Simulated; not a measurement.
Cu(NCMe)(NH2) (C2H5CuN2). Charge 0, multiplicity 3. Geometry PBE-D4/def2-SVP, that of the neutral singlet; atoms count from 1.

```tsv
atom	x (Å)	y (Å)	z (Å)
Cu1	1.171	0.496	1.192
N2	-0.117	0.024	0.013
C3	-0.933	-0.299	-0.770
C4	-1.935	-0.693	-1.742
H5	-2.940	-0.331	-1.441
H6	-1.973	-1.798	-1.834
H7	-1.695	-0.270	-2.739
N8	2.390	1.015	2.437
H9	2.913	0.222	2.837
H10	3.118	1.635	2.047
```

At PBE0-D4/def2-TZVP a singlet of charge 0 lies 3.68 eV below the triplet at the same geometry.

(1) Estimate the Mulliken populations from the PBE0/def2-TZVP orbitals of the program.

(2) Where does the spin sit?

(3) And the Mayer bond orders between bonded heavy atoms (over 0.3)?

Answers

(1) 
| atom | charge (e) | spin (α − β) | d electrons |
| --- | --- | --- | --- |
| Cu1 | -0.18 | 0.86 | 9.52 |
| N2 | -0.04 | 0.16 | – |
| C3 | -0.05 | 0.43 | – |
| C4 | -0.24 | -0.08 | – |
| H5 | 0.15 | 0.05 | – |
| H6 | 0.14 | 0.03 | – |
| H7 | 0.13 | 0.05 | – |
| N8 | -0.38 | 0.51 | – |
| H9 | 0.24 | 0.00 | – |
| H10 | 0.24 | 0.00 | – |
Mulliken values and Mayer orders depend strongly on the basis.

(2) Summed by element: Cu 0.86, N 0.67, C 0.34, H 0.13, of 2 unpaired in all. Largest on single atoms: Cu1 0.86, N8 0.51, C3 0.43.

(3) Cu1–N2 1.07 (1.81 Å); Cu1–N8 1.02 (1.82 Å); N2–C3 2.20 (1.18 Å); C3–C4 1.05 (1.45 Å).
